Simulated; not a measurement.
Results at the PBE0-D4/def2-TZVP geometry: HOMO energy (ωB97M-V/def2-TZVPP) -10.79 eV; HOMO energy (PBE0/def2-TZVPP) -8.51 eV; LUMO energy (B3LYP/def2-TZVPP) -1.72 eV.

Each molecule was computed in one conformer, which needn't be the lowest.

Q: Which molecule gave them?
A. `CC([SiH3])CCl`
B. `BCB(C)C`
C. `C[SiH]([SiH3])[AsH2]`
D. `C#CC(O)S`

A: B. The others give `CC([SiH3])CCl`: -10.51, -8.26, 0.06; `C[SiH]([SiH3])[AsH2]`: -9.07, -7.09, -0.35; `C#CC(O)S`: -9.48, -7.25, -0.38.

B3LYP here is the variant with VWN-RPA as its local correlation; programs differ in this.

Wall-clock time of a run on species here: PBE0-D4/def2-TZVP vibrational analysis, 2.9 min. It ran on 2 threads of Arm Neoverse V1. Shared host; development build.
